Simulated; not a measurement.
Reactions of CH₇NSeSi (`C[Se][SiH2]N`).

Calculated with an electronic-structure code (gas phase, PBE0-D4/def2-TZVP geometries, no zero-point term in ΔE). CCSD(T)/CBS is the MP2 limit (def2-TZVPP, def2-QZVPP) plus CCSD(T) − MP2 in def2-TZVPP, frozen cores. This one scheme is used for every species. Functionals use def2-TZVPP. For Ga, Ge, Se outer-core shells are correlated without core-valence functions, which leaves a few kJ/mol of doubt a bond. Scalar relativity is left out up to krypton. Each species was taken in one conformer, which may not be the lowest.

```
                                                                       reaction  r2SCAN-D4 (eV)  ωB97X-V (eV)
              `C[Se][SiH2]N` + `C[B](C)[AlH2]` → `CB(C)[SiH2]N` + `C[Se][AlH2]`           -0.69         -0.66
           `C[Se][SiH2]N` + `[Cl][GaH][Cl]` → `C[Se][Ga]([Cl])[Cl]` + `N[SiH3]`           -0.30         -0.29
                                     `C[Se][SiH2]N` + H₂ → `N[SiH2][SeH]` + CH₄           -0.79         -0.79
              `C[Se][SiH2]N` + `O[SiH2]C(F)F` → `N[SiH2]C(F)F` + `C[Se][SiH2]O`            0.05          0.04
                                 `C[Se][SiH2]N` + CH₃OH → `CO[SiH2][Se]C` + NH₃           -0.46         -0.46
`C[Se][SiH2]N` + `FC(F)([SiH3])[SiH3]` → `C[Se][SiH2]F` + `NC(F)([SiH3])[SiH3]`           -1.09         -1.09
                              `C[Se][SiH2]N` + `OBO` → `C[Se]B(O)O` + `N[SiH3]`            0.20          0.20
    `C[Se][SiH2]N` + `C[CH2][GeH2][NH2]` → `N[SiH2][CH2][GeH2][NH2]` + `C[Se]C`            0.47          0.45
                                             `C[Se][SiH2]N` → `NC([SiH3])[SeH]`            2.17          2.11
                                               `C[Se][SiH2]N` → `N[SiH2]C[SeH]`            0.69          0.65
```

(1) Give the CCSD(T)/CBS values in the same order. (Estimate.)

Largest T1 diagnostic: 0.013, for `FC(F)([SiH3])[SiH3]`.

## Answers

(1) The program gave: -0.66, -0.33, -0.77, 0.04, -0.47, -1.16, 0.22, 0.47, 2.16, 0.66 eV.

Wall times of runs on species here (2 to 15 atoms): PBE0-D4/def2-TZVPP single point (26 runs), 0.05 to 8 s each on 2 to 4 threads, plus one NVIDIA H100 GPU for 2 of the runs; PBE0-D4/def2-TZVP vibrational analysis (17 runs), 0.15 s to 4.7 min each on 2 to 4 threads. They ran on various AMD EPYC, Arm Neoverse and Intel Xeon processors (where recorded). Some hosts and some GPUs were shared, so the times are rough. The program was a development build.
